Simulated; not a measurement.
`[SiH3]/C=C/Br` + `C[O][Hf]([NH2])([OH])[OH]` → `C[O][Hf]([NH2])([OH])[O][SiH3]` + `C=CBr`  (ligand exchange at the Si–C bond)

Gas-phase electronic energies from the program, PBE0-D4/def2-TZVP geometries. CBS: MP2 limit from def2 TZ/QZ plus the TZ coupled-cluster correction, frozen cores. def2 core potentials past Kr. For Br, Hf outer-core shells are correlated without core-valence functions, which leaves a few kJ/mol of doubt a bond. Scalar relativity is left out up to krypton. Each species was taken in one conformer, which may not be the lowest.

```
                         species  CCSD(T)/CBS(def2) energy (Eh)
                 `[SiH3]/C=C/Br`                    -2941.48026
     `C[O][Hf]([NH2])([OH])[OH]`                     -370.61468
`C[O][Hf]([NH2])([OH])[O][SiH3]`                     -660.93981
                         `C=CBr`                    -2651.19815
```

Question: Work out ΔE.

Answer: ΔE = (-660.93981) + (-2651.19815) − (-2941.48026) − (-370.61468) = -0.04302 Eh = -112.9 kJ/mol.

Largest T1 diagnostic among the species: 0.015.

In def2-TZVPP, CCSD(T) changes the Hartree–Fock value by +18.7 kJ/mol (the triples alone add +3.0 kJ/mol) and MP2 changes it by +20.0 kJ/mol. From PBE to PBE0 (25 % exact exchange), in def2-TZVPP and without D4, ΔE moves by −6.5 kJ/mol.

Wall times of runs on species here: PBE0-D4/def2-TZVP vibrational analysis (3 runs), 29 s to 2.5 min each. They ran on 2 to 4 threads of AMD EPYC 7R13 or Arm Neoverse V2 (where recorded), plus one NVIDIA H100 GPU for 2 of the runs. Some shared hosts and GPUs; development build.
